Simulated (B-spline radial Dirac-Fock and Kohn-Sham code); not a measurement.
## Magnetic form factor of the 4f shell of No⁵⁵⁺

System: nobelium as No⁵⁵⁺, configuration [Kr] 4d10 4f1.

Model: Dirac-Fock densities. Program: a radial finite-basis atomic code. ⟨j_K⟩ is the integral of the 4f radial density with the spherical Bessel function j_K(4πsr), s = sin θ/λ.

Hund's rules give S = 1/2, L = 3, J = 5/2 for 4f1, so g = 0.857, and the dipole approximation is F = ⟨j0⟩ + C₂⟨j2⟩ with C₂ = (2 − g)/g = 1.333.

```tsv
s (Å⁻¹)	⟨j0⟩	⟨j2⟩	⟨j4⟩	⟨j6⟩	F (dipole)
0	1.0000	0.0000	0.0000	0.0000	1.0000
0.08	0.9966	0.0014	0.0000	0.0000	0.9984
0.1	0.9947	0.0021	0.0000	0.0000	0.9975
0.12	0.9923	0.0031	0.0000	0.0000	0.9964
0.14	0.9896	0.0042	0.0000	0.0000	0.9951
0.17	0.9846	0.0061	0.0000	0.0000	0.9928
0.2	0.9788	0.0084	0.0000	0.0000	0.9901
0.24	0.9696	0.0121	0.0001	0.0000	0.9857
0.28	0.9588	0.0163	0.0001	0.0000	0.9806
0.34	0.9398	0.0238	0.0002	0.0000	0.9715
0.4	0.9177	0.0324	0.0004	0.0000	0.9608
0.48	0.8835	0.0455	0.0008	0.0000	0.9441
0.57	0.8394	0.0620	0.0016	0.0000	0.9221
0.69	0.7731	0.0862	0.0033	0.0001	0.8880
0.82	0.6941	0.1136	0.0062	0.0002	0.8456
0.98	0.5913	0.1469	0.0115	0.0006	0.7872
1.17	0.4685	0.1822	0.0207	0.0014	0.7115
1.39	0.3352	0.2130	0.0347	0.0034	0.6193
```

Radial moments of the shell: ⟨r²⟩ = 0.07266, ⟨r⁴⟩ = 0.008225, ⟨r⁶⟩ = 0.001341 in powers of bohr.

Values without a named source are computed, but for edge energies of neutral atoms, which are taken from tables.
